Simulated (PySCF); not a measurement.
These compounds are isomers of formula C₆H₇N₃.

A. SMILES C#CCn1nncc1C
B. SMILES C(C#C)n1ncc(C)n1
C. SMILES c1nncc(C2CC2)n1
D. SMILES C#CCn1cc(C)nn1
E. `c1cc(C2CC2)nnn1`
F. SMILES CCN1N=CC=C1C#N

Spectrum 1. 13C{1H} NMR (computed): δ 149.2 (C), 127.4 (CH), 83.5 (C), 81.9 (CH), 40.6 (CH2), 13.3 (CH3).

Spectrum 2. 13C{1H} NMR (computed): δ 169.8 (C), 152.1 (CH), 122.1 (CH), 19.6 (CH), 17.8 (CH2).

Spectrum 3. 13C{1H} NMR (computed): δ 169.8 (C), 162.3 (CH), 156.8 (CH), 17.9 (CH2), 17.5 (CH).

Spectrum 4. 13C{1H} NMR (computed): δ 139.1 (C), 138.0 (CH), 82.5 (C), 81.7 (CH), 39.2 (CH2), 11.1 (CH3).

Spectrum 5. 13C{1H} NMR (computed): δ 141.5 (CH), 123.5 (CH), 117.9 (C), 117.0 (C), 49.6 (CH2), 19.0 (CH3).

Spectrum 6. 13C{1H} NMR (computed): δ 149.6 (C), 138.7 (CH), 83.1 (C), 81.3 (CH), 45.4 (CH2), 13.0 (CH3).

Theoretical values (PySCF): GIAO PBE0/pcSseg-1 shieldings, GFN2-xTB structure. No relativistic terms, one computed conformer, no solvent model, equivalent nuclei averaged.

Chemical shifts δ = σref − σ; 13C against TMS, all at this level. Shifts are as computed. Against solution values, carbons near 30 ppm lie about +3 ppm off and those near 130 ppm about +5 ppm. Of 1211 compounds with measured shifts, 218 miss one by over three times the rms of a fit or turn the order of signals round; such compounds aren't used in these exercises.

**Question.** Match each spectrum to its structure.

**Answer.** 1–D, 2–E, 3–C, 4–A, 5–F, 6–B.

- Spectrum 1 (D): 6 13C signals; δC 83.5 is an alkyne carbon; δC 81.9 is a terminal alkyne carbon.
- Spectrum 2 (E): 5 13C signals; δC 152.1 is an aromatic CH next to a ring nitrogen; δC 19.6 is a three-membered-ring carbon.
- Spectrum 3 (C): 5 13C signals; δC 156.8 is an aromatic CH next to a ring nitrogen; δC 17.9 is a three-membered-ring carbon.
- Spectrum 4 (A): 6 13C signals; δC 82.5 is an alkyne carbon; δC 81.7 is a terminal alkyne carbon.
- Spectrum 5 (F): 6 13C signals; δC 141.5 is an aromatic CH next to a ring nitrogen; δC 117.0 is a nitrile carbon.
- Spectrum 6 (B): 6 13C signals; δC 83.1 is an alkyne carbon; δC 81.3 is a terminal alkyne carbon.

Time and hardware: 6 timed runs behind this (PBE0/pcSseg-1 NMR shielding; inputs of 16 atoms) needed 27 to 80 s of wall time each (median 43 s), on one thread of various Arm Neoverse and Intel Xeon processors (where recorded). Some hosts were shared, so the times are rough.
